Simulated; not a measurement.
The numbers below are computed, except where a source is named.
Task: Species: neutral actinium. Configuration: [Rn] 6d0.5 7s2 7p0.5 (fractional occupations, a model configuration). Code: a radial shooting solver on a logarithmic mesh with Libxc functionals. Model: Dirac Kohn-Sham, BLYP, spin-unpolarised, spherical densities, finite nucleus; open shells are shared between the two j in proportion to 2j + 1; Fermi nuclear charge, rms radius 5.6697 fm. Some entries of the table are withheld. Estimate them.

| orbital | occ. | eigenvalue (eV) | <1/r> (bohr^-1) |
|---|---|---|---|
| 1s1/2 | 2 | -106766.8 | 115.6 |
| 2s1/2 | 2 | -19691.79 | 29.03 |
| 2p1/2 | 2 | -18983.83 | 29.00 |
| 2p3/2 | 4 | -15733.54 | 21.93 |
| 3s1/2 | 2 | -4909.947 | 10.60 |
| 3p1/2 | 2 | -4584.817 | 10.51 |
| 3p3/2 | 4 | -3842.709 | 8.649 |
| 3d3/2 | 4 | -3315.382 | (1) |
| 3d5/2 | 6 | -3162.241 | (2) |
| 4s1/2 | 2 | -1219.917 | 4.534 |
| 4p1/2 | 2 | -1074.319 | 4.427 |
| 4p3/2 | 4 | -884.2003 | 3.784 |
| 4d3/2 | 4 | -648.8247 | (3) |
| 4d5/2 | 6 | -613.5756 | (4) |
| 4f5/2 | 6 | -305.1040 | 3.180 |
| 4f7/2 | 8 | -296.2271 | 3.129 |
| 5s1/2 | 2 | -262.0947 | 1.981 |
| 5p1/2 | 2 | -207.1773 | (5) |
| 5p3/2 | 4 | -164.4774 | (6) |
| 5d3/2 | 4 | -84.1962 | 1.402 |
| 5d5/2 | 6 | -78.0206 | 1.352 |
| 6s1/2 | 2 | -41.2137 | 0.8259 |
| 6p1/2 | 2 | -25.9546 | 0.7254 |
| 6p3/2 | 4 | -19.1899 | 0.6302 |
| 7s1/2 | 2 | (7) | 0.2967 |
| 6d3/2 | 0.2 | -3.0476 | 0.3893 |
| 6d5/2 | 0.3 | -2.6360 | 0.3685 |
| 7p1/2 | 0.166667 | -1.8177 | 0.2248 |
| 7p3/2 | 0.333333 | -1.2797 | 0.1928 |

Result: 
(1) 3d3/2 <1/r> (bohr^-1): 8.552
(2) 3d5/2 <1/r> (bohr^-1): 8.164
(3) 4d3/2 <1/r> (bohr^-1): 3.600
(4) 4d5/2 <1/r> (bohr^-1): 3.464
(5) 5p1/2 <1/r> (bohr^-1): 1.869
(6) 5p3/2 <1/r> (bohr^-1): 1.634
(7) 7s1/2 eigenvalue (eV): -4.3347

The calculation behind this took 0.22 s on one thread (processor not recorded).
